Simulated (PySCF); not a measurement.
Precursor series Zn CH3-OCH3. Gas-phase values, no solvent. One relaxed conformer stands for each flexible species; it need not be the lowest.

The charge on the central atom (meta-Löwdin) from two functionals at the same geometries (PBE-D3(BJ)/def2-SVP), both in PySCF: PBE-D3(BJ)/def2-TZVP and TPSSh-D3(BJ)/def2-TZVP. 

| species | PBE-D3(BJ)/def2-TZVP (e) | TPSSh-D3(BJ)/def2-TZVP (e) |
|---|---|---|
| 0 of 2 CH3 replaced by OCH3 ([Zn(CH3)2]) | 1.01 | 1.04 |
| 1 of 2 CH3 replaced by OCH3 ([Zn(CH3)(OCH3)]) | 1.10 | 1.14 |
| 2 of 2 CH3 replaced by OCH3 | 1.23 | 1.28 |

Over these rows, drawn at random from the members with no instability flagged (it was tested for open shells, ions and some series alone), PBE minus TPSSh-D3(BJ): mean -0.04 e, from -0.05 e to -0.03 e.
